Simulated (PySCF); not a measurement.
## $^{29}$Si chemical shifts

Computed data (PySCF): shieldings: GIAO PBE0/pcSseg-1, geometry: GFN2-xTB. Isolated molecule, one computed conformer, non-relativistic, fast rotation and ring inversion assumed for equivalent nuclei.

Shieldings were converted by a linear fit to measured shifts: $^{29}$Si: δ = 279.94 − 0.822σ (rms 8.9 ppm, 72 shifts, 25.8 ppm with the 6 outliers that the fit left out vs TMS, solution or neat liquid). A few per cent of atoms miss by over 2 rms, more outside the fitted compound classes.

(1) Give the $^{29}$Si shifts of `CC(=O)C[SiH2]O`, `[SiH3]N([SiH3])[SiH2]C(Cl)Cl`, `[SiH3]C=C=S`, `C1=CS[SiH2]1`, `CC(=O)CO[SiH3]`.

(2) Order these by $^{29}$Si shift, lowest first.
A. O=CCC1=C(CCS)[SiH2]C1
B. C=C1[C@@H](C2CC2)CS[Si@@H]1O
C. COC1=C[C@@H](C(C)=S)[SiH2]C1
D. [SiH3]C=C=S
E. C#C/C=C(/[SiH](C)C)[S@@](C)=O

Results:

(1) 
```tsv
compound	environment	δ (ppm)
CC(=O)C[SiH2]O	silicon bonded to C, O, 2 H	-32.4
[SiH3:1][N:2]([SiH3:3])[SiH2:4][CH:5]([Cl:6])[Cl:7]	Si4: silicon bonded to C, N, 2 H	-21.8
[SiH3:1][N:2]([SiH3:3])[SiH2:4][CH:5]([Cl:6])[Cl:7]	Si1/3: silicon bonded to N, 3 H (×2)	-40.8
[SiH3]C=C=S	silicon bonded to C, 3 H	-61.2
C1=CS[SiH2]1	silicon bonded to C, S, 2 H, in a 4-membered ring	-22.5
CC(=O)CO[SiH3]	silicon bonded to O, 3 H	-36.2
```

(2) D (-61.2 ppm, silicon bonded to C, 3 H), A (-50.1 ppm, silicon bonded to 2 C, 2 H, in a 4-membered ring), E (-33.6 ppm, silicon bonded to 3 C, H), C (-23.0 ppm, silicon bonded to 2 C, 2 H, in a 5-membered ring), B (-9.3 ppm, silicon bonded to C, O, S, H, in a 5-membered ring).

Cost: 10 timed runs behind this (PBE0/pcSseg-1 NMR shielding; inputs of 8 to 22 atoms) took 13 s to 2.2 min of wall time each (median 54 s), on one thread of Arm Neoverse N1 or Intel Xeon at 2.7 GHz. The hosts were shared with other jobs, which can slow a run.
